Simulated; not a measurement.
The numbers below are computed, except where a source is named.
All-electron atom: Sg XII in [Hg] 5f(5/2: 6, 7/2: 7) 6p(1/2: 2, 3/2: 0) (not the ground configuration). Level of theory: Dirac Kohn-Sham, PBE, spin-unpolarised, spherical densities, finite nucleus; Fermi nuclear charge, rms radius 5.97 fm (estimated from 0.836 A^(1/3) + 0.57 fm) (a radial shooting solver on a logarithmic mesh with Libxc functionals).

Radial electron density D(r) = 4 pi r^2 rho(r):

```
   r/bohr * D(r) (the largest magnitude, 213, reaches the edge; | marks zero)
  0.00229 |                             *
 0.003055 |                                   *
 0.004042 |                                         *
  0.00539 |                                             *
  0.00719 |                                              *
 0.009589 |                                           *
  0.01269 |                                        *
  0.01692 |                                        *
  0.02257 |                                              *
   0.0301 |                                                     *
  0.04015 |                                                    *
  0.05312 |                                             *
  0.07085 |                                               *
   0.0945 |                                                      *
    0.126 |                                              *
   0.1668 |                                    *
   0.2224 |                                         *
   0.2967 |                                *
   0.3957 |                 *
   0.5278 |               *
   0.6983 |             *
   0.9314 |      *
    1.242 |  *
    1.657 *
    2.192 *
    2.924 *
```

D(r) has 5 maxima, at r = 0.00648, 0.0339, 0.0968, 0.232, 0.536 bohr, and minima at 0.0147, 0.0594, 0.168, 0.468 bohr, inside which lie 2.18, 10.66, 30.39, 63.82 electrons.

The run behind this took 0.39 s of wall time on one thread (processor not recorded).
